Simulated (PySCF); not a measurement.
ClTl, charge +1, doublet, at the geometry of the source list (a state made from the parent by changing its charge; the spin is typed, not shown lowest) (core potentials on Tl).

Here is a job for PySCF.
```python
from pyscf import gto, scf, dft

mol = gto.M(
    atom='''
Tl   -0.79390000   -0.70110000   -0.74560000
Cl    0.79390000    0.70110000    0.74560000
''',
    basis='def2-svp',
    ecp={'Tl': 'def2-svp'},
    charge=1,
    spin=1,
    verbose=4,
)

mf = dft.UKS(mol)
mf.xc = 'b3lyp'
mf = mf.density_fit(auxbasis='def2-universal-jkfit')
mf.kernel()
mf.analyze()
```

What does this run give for the total energy, HOMO energy, number of basis functions, nuclear repulsion energy, <S^2>?


```json
{
 "total_energy": "-632.3604 Eh",
 "HOMO energy": "-14.29 eV",
 "number_of_basis_functions": "44",
 "nuclear_repulsion_energy": "72.9251 Eh",
 "<S^2>": "0.752"
}
```

These values belong to the state on which the SCF converged, which isn't shown to be the lowest.
